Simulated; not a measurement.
**Which method gave which barrier?**

Saddle point of CH6F2Si, singlet (CH₄F₂Si ([CH3][SiH]([F])[F]) + H₂ → SiH₂F₂ ([F][SiH2][F]) + CH₄; bonds formed: Si1–H7, C2–H6; bonds broken: Si1–C2, H6–H7), PBE0-D4/def2-TZVP structure:

```xyz
10
angstrom
Si -0.6475 -0.3541 -0.6518
C 0.6598 0.2729 0.9041
F -0.0369 -1.2225 -1.8434
F -1.0194 -1.6027 0.3066
H -1.9518 0.3237 -0.6767
H 0.4543 0.7787 -0.3262
H 0.0251 0.9681 -1.3845
H -0.0716 0.3715 1.7040
H 1.2290 -0.6511 1.0015
H 1.3591 1.1155 0.9663
```

Program: an electronic-structure code. Basis: def2-TZVPP, with def2-QZVPP for the basis limit. Cores are frozen in the correlated methods. Extrapolation: Hartree–Fock as exp(−7.88 √X), correlation as X^−2.97. Four methods, as single points on the PBE0-D4 structures, gave these electronic barriers from the start structure: 59.05, 62.47, 71.70, 83.75 kcal/mol.

(1) The methods were, in alphabetical order, BHLYP-D4, HF, PBE-D4, PBE0-D4. Which gave which? (Judge from chemistry; the calculation decides.)

T1 diagnostic: at most 0.012.

Results:

(1) Computed: PBE-D4 59.05; PBE0-D4 62.47; BHLYP-D4 71.70; HF 83.75 kcal/mol. For comparison, CCSD(T) at an estimated basis limit (MP2 extrapolated from triple and quadruple zeta, plus CCSD(T) − MP2 in triple zeta) gives 68.71 kcal/mol.

Labels in which every atom is bracketed show which atoms are joined, not bond orders.

For scale, one of the runs: CCSD(T)/def2-TZVPP, 219 basis functions, launched by `dft run in.yaml --threads 4 --pin off --events-out ev --progress --plain --max-ram 9574MiB`. Time: 82 s of wall clock on 4 CPU threads of an Arm Neoverse V1; the host was shared. Peak host memory: 3.4 GiB.
